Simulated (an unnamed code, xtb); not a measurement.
One start, two levels: CH6F2Si2 (intended: SMILES FC[Si@H](F)[SiH3]), positions of C2 and F4 exchanged.

```xyz
11

F      0.0101    -0.1628     2.2396
C      1.9703    -1.1030    -0.1566
Si     0.3452    -0.6989    -0.3529
F     -0.5605    -0.9523     1.2598
Si     0.1789     1.4402    -0.9725
H     -1.6263    -0.6720     1.1328
H     -0.4915    -2.0186     1.5579
H     -0.2521    -1.5546    -1.3886
H      0.8905     1.6384    -2.2438
H     -1.2394     1.7890    -1.1408
H      0.7749     2.2946     0.0652
```
Charge 0, spin multiplicity 1.

With GFN2-xTB in xtb the first stationary point (minimum of the loosely bound pieces) lies 509.5 kcal/mol below the start; it ends as a complex of CH5FSi2 + FH (closest contact F4···H6 1.8 Å), SMILES F.F/[SiH]=C/[SiH3]; point group C1.

### Question
What does PBE0/def2-TZVP, restricted as run in the unnamed code give from the same start?

### Answer
The same connectivity: the first stationary point (very flat minimum (lowest mode 16 cm⁻¹; its symmetry is not resolved)) lies 482.6 kcal/mol below the start; it ends as a complex of CH5FSi2 + FH (closest contact F4···H6 1.9 Å), SMILES F.F/[SiH]=C/[SiH3]; point group Cs.
Bonds (Å): F1–H6 0.925, C2–Si3 1.683, C2–Si5 1.840, C2–H7 1.086, Si3–F4 1.605, Si3–H8 1.469, Si5–H9 1.491, Si5–H10 1.488, Si5–H11 1.488; angles (°): Si3–C2–Si5 118.6, Si3–C2–H7 120.8, Si5–C2–H7 120.5, C2–Si3–F4 124.2, C2–Si3–H8 128.6, F4–Si3–H8 107.2, C2–Si5–H9 108.2, C2–Si5–H10 112.0, C2–Si5–H11 112.0, H9–Si5–H10 108.4, H9–Si5–H11 108.3, H10–Si5–H11 107.8; closest contact between the pieces: F4···H6 1.87. Distances between the pieces and their soft modes are only loosely converged.
PBE0: Another start of this set ends 22.1 kcal/mol lower at this level (the intended structure, SMILES FC[Si@H](F)[SiH3]; C1). Bonds are judged by distance (1.2 times the sum of covalent radii, 1.32 for bridging hydrogen, 1.5 where pieces are held stiffly; atoms across a flat four-ring of two O, N, S or halogen bridges, and doubly bridged s-block atoms, are not joined).
